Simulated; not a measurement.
Reactions of `F[Si](Cl)(Cl)[O][GeH3]`.

Program: an electronic-structure code. Geometries: PBE0-D4/def2-TZVP. ΔE: electronic, gas phase. CCSD(T)/CBS is the MP2 limit (def2-TZVPP, def2-QZVPP) plus CCSD(T) − MP2 in def2-TZVPP, frozen cores. This one scheme is used for every species. DFT in def2-TZVPP. B3LYP here is the variant with VWN-RPA as its local correlation; programs differ in this. Elements past krypton have def2 core potentials. For Ge, I, Te outer-core shells are correlated without core-valence functions, which leaves a few kJ/mol of doubt a bond. Scalar relativity is left out up to krypton. One conformer a species, not always the lowest.

```csv
reaction,CCSD(T)/CBS(def2) (kJ/mol)
`F[Si](Cl)(Cl)[O][GeH3]` + `C[SiH2][SiH2]O` → `C[SiH2][GeH3]` + `O[SiH2]O[Si](F)(Cl)Cl`,-115
`F[Si](Cl)(Cl)[O][GeH3]` + `N[SiH](N)Cl` → `F[SiH](Cl)[O][GeH3]` + `N[Si](N)(Cl)Cl`,-11
`F[Si](Cl)(Cl)[O][GeH3]` + `CC#CO` → `CC#C[O][GeH3]` + `O[Si](F)(Cl)Cl`,9
`F[Si](Cl)(Cl)[O][GeH3]` + `O[SiH2]S` → `O[SiH2]S[Si](F)(Cl)Cl` + `[OH][GeH3]`,71
`F[Si](Cl)(Cl)[O][GeH3]` + `CCNC` → `CN[CH2][GeH3]` + `CO[Si](F)(Cl)Cl`,?
`F[Si](Cl)(Cl)[O][GeH3]` + `CCN` → `CC[NH][GeH3]` + `O[Si](F)(Cl)Cl`,45
`F[Si](Cl)(Cl)[O][GeH3]` + HI → `F[Si](Cl)(Cl)I` + `[OH][GeH3]`,?
`F[Si](Cl)(Cl)[O][GeH3]` + H₂Te → `[GeH3][TeH]` + `O[Si](F)(Cl)Cl`,?
`F[Si](Cl)(Cl)[O][GeH3]` + `O[SiH2]F` → `F[Si](F)(Cl)Cl` + `O[SiH2][O][GeH3]`,20
`F[Si](Cl)(Cl)[O][GeH3]` + `O=C=N[SiH2]O` → `O=C=N[Si](F)(Cl)Cl` + `O[SiH2][O][GeH3]`,17
```

Fill in the missing values. (Best estimate.)

Computed: `F[Si](Cl)(Cl)[O][GeH3]` + `CCNC` → `CN[CH2][GeH3]` + `CO[Si](F)(Cl)Cl`: +125.4 kJ/mol; `F[Si](Cl)(Cl)[O][GeH3]` + HI → `F[Si](Cl)(Cl)I` + `[OH][GeH3]`: +62.8 kJ/mol; `F[Si](Cl)(Cl)[O][GeH3]` + H₂Te → `[GeH3][TeH]` + `O[Si](F)(Cl)Cl`: -20.2 kJ/mol.

Largest T1 diagnostic: 0.015, for `O=C=N[SiH2]O`.

Wall times of runs on species here (2 to 13 atoms): PBE0-D4/def2-TZVPP single point (27 runs), 0.25 to 14 s each on 2 to 4 threads, plus one NVIDIA H100 GPU for 3 of the runs; PBE0-D4/def2-TZVP vibrational analysis (23 runs), 1.5 s to 4.5 min each on 2 to 4 threads, plus one NVIDIA H100 GPU for 3 of the runs. They ran on various AMD EPYC, Arm Neoverse and Intel Xeon processors (where recorded). Some hosts and some GPUs were shared, so the times are rough. The program was a development build.
